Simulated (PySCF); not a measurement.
## Quadrupole couplings in `[O+]#[C-]->[Ru+]1234([F])(<-[C-]#[O+])<-[cH]5[cH]->1[cH]->2[cH-]->3[cH]->45`, C7H5FO2Ru

Cartesian coordinates in Å; atom numbers follow the order of the lines, from 1:
```xyz
16

Ru   -0.0881   -0.0967   -0.7583
C    -1.2214    0.1081    1.1821
C    -0.1579    1.0758    1.1070
C     1.0755    0.3724    1.0544
C     0.7867   -1.0380    1.0989
C    -0.6221   -1.1776    1.1763
H    -2.2866    0.3208    1.2462
H    -0.2753    2.1585    1.1249
H     2.0667    0.8229    1.0270
H     1.5135   -1.8477    1.0884
H    -1.1631   -2.1223    1.1375
C     1.3713   -0.1420   -1.9174
O     2.3055   -0.1429   -2.5780
C    -0.9255    1.1985   -1.8023
O    -1.4328    2.0442   -2.3830
F    -0.9807   -1.5680   -1.7371
```

[PySCF 2.14 with density-fitted X2C routines: field gradients with picture change; PBE0/pcSseg-1 (x2c-TZVPall-2c with s functions decontracted on Ru), two-component X2C with spin–orbit coupling (screened-nuclear two-electron part), no solvent, Gaussian nuclear model, structure from PBE0-D3(BJ)/def2-SVP]

Quadrupole moments (barn): 17O -0.02558.

**Question.** Give Vzz, the asymmetry η and eQq/h.

**Answer.** 
```csv
nucleus,atoms,Vzz (au),η,eQq/h (MHz)
17O,O13/O15,0.175,0.64,-1.05
```

**Question.** What do the heavy atoms' gradients become without picture change?

**Answer.** 
| atoms | with picture change | without |
| --- | --- | --- |
| Ru1 | 1.288 | 1.273 |

Vzz in au. Without picture change the untransformed operator acts on decoupled orbitals, whose amplitude near the nucleus is too large, though p and d parts of opposite sign can make the total fall.

Run time: the PySCF run behind this (16 atoms in its input) took 10 min (wall time) on one thread of Arm Neoverse V1, with a peak memory of 2 GiB. The host was shared with other jobs.
